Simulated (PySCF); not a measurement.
**Structure revision by computed shifts**

A compound C₄H₁₁NOSi gives the data below (simulated from a calculation) and was assigned the structure `C=N[SiH2]OC(C)C`.

13C{1H} NMR (computed): δ 146.2 (CH), 141.7 (CH2), 39.2 (CH3, 2C).

1H NMR (400 MHz, computed): δ 6.54 (m, 1H), 6.44 (m, 1H), 6.18 (m, 1H), 4.78 (d, 1H), 2.63 (s, 6H), 1.30 (br s, 1H).

Method: PBE0/pcSseg-1 with gauge-including orbitals, coordinates at the GFN2-xTB level, in PySCF 2.14.0 with density-fitted response routines (isolated molecule, single conformer, non-relativistic Hamiltonian, one averaged value for each set of equivalent atoms).

δ = σ(ref) − σ, references computed at the same level: 1H and 13C vs TMS.

Question: Compare with the shifts computed for the proposed structure, pairing carbons in order of shift.

Answer: Atoms are numbered as in `[CH2:1]=[N:2][SiH2:3][O:4][CH:5]([CH3:6])[CH3:7]`; H(Xn) means a hydrogen on atom n.

| atom | computed for proposal | given list | difference |
| --- | --- | --- | --- |
| C1 | 169.1 | 146.2 | +22.9 |
| C5 | 71.4 | 141.7 | -70.3 |
| C6 | 28.1 | 39.2 | -11.1 |
| C7 | 28.1 | 39.2 | -11.1 |

The rms difference is 37.8 ppm and the largest -70.3 ppm at C5 (sp3 CH bonded to O). The carbon types in order of shift don't match either: CH2, CH, CH3, CH3 for the proposal against CH, CH2, CH3, CH3 in the data. The proposal doesn't fit.

Question: Which isomer fits?

Answer: SMILES CN([Si@@H](C=C)O)C.

1. Carbon types of the structure: 1 × CH, 1 × CH2, 2 × CH3, leaving 2 H on heteroatoms.
2. δC 146.2: alkene CH; an sp2 carbon of a C=C bond.
3. δC 141.7: terminal =CH2 carbon; the olefinic region.
4. δH 6.54, 6.18: hydrogen on a terminal =CH2 carbon; attached to an sp2 carbon and in the plane of the double bond.
5. δH 1.30: hydrogen on an oxygen bonded to Si; exchangeable, gas-phase position.

The data come from this structure; uniqueness wasn't tested.

OH and NH positions are those of a molecule without intermolecular hydrogen bonds; in solution they move with solvent, concentration and temperature, and exchange usually removes their couplings. Shifts are as computed. Against solution values, carbons near 30 ppm lie about +3 ppm off and those near 130 ppm about +5 ppm. Of 1309 compounds with measured shifts, 239 miss one by over three times the rms of a fit or turn the order of signals round; such compounds aren't used in these exercises. No couplings were computed; multiplicities are counted from neighbouring protons, with m where these are inequivalent, close in shift, in a saturated or five-membered ring or joined by F or P, and br s for small geminal =CH2 splittings.

Timing: of two timed runs behind this (PBE0/pcSseg-1 NMR shielding; inputs of 18 atoms), the shorter needed 45 s of wall time and the longer 49 s, on one thread of Arm Neoverse N1. The hosts were shared with other jobs.
